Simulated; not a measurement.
Trial structure: TiH2(OH)2, start shape: square pyramidal with the centre at the apex.

```xyz
7

Ti     0.3362     0.4423     0.8219
H      2.0582     0.4423     0.0189
H      0.3362     2.1643     0.0189
O     -1.7014     0.4423    -0.1283
H     -1.7014     0.4423    -1.0983
O      0.3362    -1.5953    -0.1283
H      0.3362    -2.3383     0.4952
```
Charge 0, spin multiplicity 1.

Problem. What does the optimisation end at, by PBE0/def2-TZVP, restricted as run?

Solution. After 24 energy evaluations the energy has fallen by 128.5 kcal/mol and the intended bonds are there, in a shape that is tetrahedral. The end point (C2v): minimum.

Final distances Ti1–H2 1.699 Å, Ti1–H3 1.699 Å, Ti1–O4 1.760 Å, Ti1–O6 1.760 Å; angles at Ti1 107, 107, 107, 107, 109, 119°.

Bonds are judged by distance (1.2 times the sum of covalent radii, 1.32 for bridging hydrogen, 1.5 where pieces are held stiffly; atoms across a flat four-ring of two O, N, S or halogen bridges, and doubly bridged s-block atoms, are not joined).
